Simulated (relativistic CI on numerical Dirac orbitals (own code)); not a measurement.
## What each ingredient does to the levels of Rf⁹³⁺

Base calculation: Dirac-Coulomb-Breit CI, KLI orbitals optimised for each configuration, QED by a radiative potential, unscaled Slater integrals.

Configurations in the expansion (outside the closed core [Ne]): 3s, 3p, 3d, 4s, 4p, 4d, 4f, 5s, 5p, 5d, 5f, 5g, 6s, 6p, 6d, 7s, 7p. Levels of other configurations are missing.

Variants: (1) QED terms removed; (2) non-relativistic limit. Shifts of the energy above 3s 2S_1/2, in eV, for the lowest level and the first level of each name with at least 55 % of one term (blank where a level changes its place among those of its configuration and J or its character, or is not in the variant):

```
     Level     Base   Δ(1)     Δ(2)
 3s 2S_1/2      0.0    0.0      0.0
3p 2P°_1/2    280.3  +15.6    -88.9
3p 2P°_3/2   2320.1  +15.9  -2128.7
 3d 2D_3/2   2604.5  +20.4  -2153.4
 3d 2D_5/2   3005.6  +19.6  -2554.5
 4s 2S_1/2   7738.4  +12.2  -1527.0
4p 2P°_1/2   7851.7  +18.4  -1558.9
4p 2P°_3/2   8684.5  +18.4  -2391.7
 4d 2D_3/2   8791.9  +20.3  -2398.8
 4d 2D_5/2   8965.3  +19.9  -2572.2
4f 2F°_5/2   9015.7  +20.4  -2561.3
4f 2F°_7/2   9092.3  +20.2  -2638.0
 5s 2S_1/2  11130.0  +16.3  -2089.2
5p 2P°_1/2  11185.9  +19.4  -2103.6
```

At this charge energies of transitions that change n are usually good to better than 1 %, and those within a shell (Δn = 0) to a few per cent.

Ionisation energy from the two ground configurations alone: base 16666.7 eV; QED terms removed 16687.1 eV. The NIST ASD value (theoretical) is 16700 eV.

Run times: 3 timed runs behind this took 0.26 to 0.85 s of wall time each, on one thread (processor not recorded).
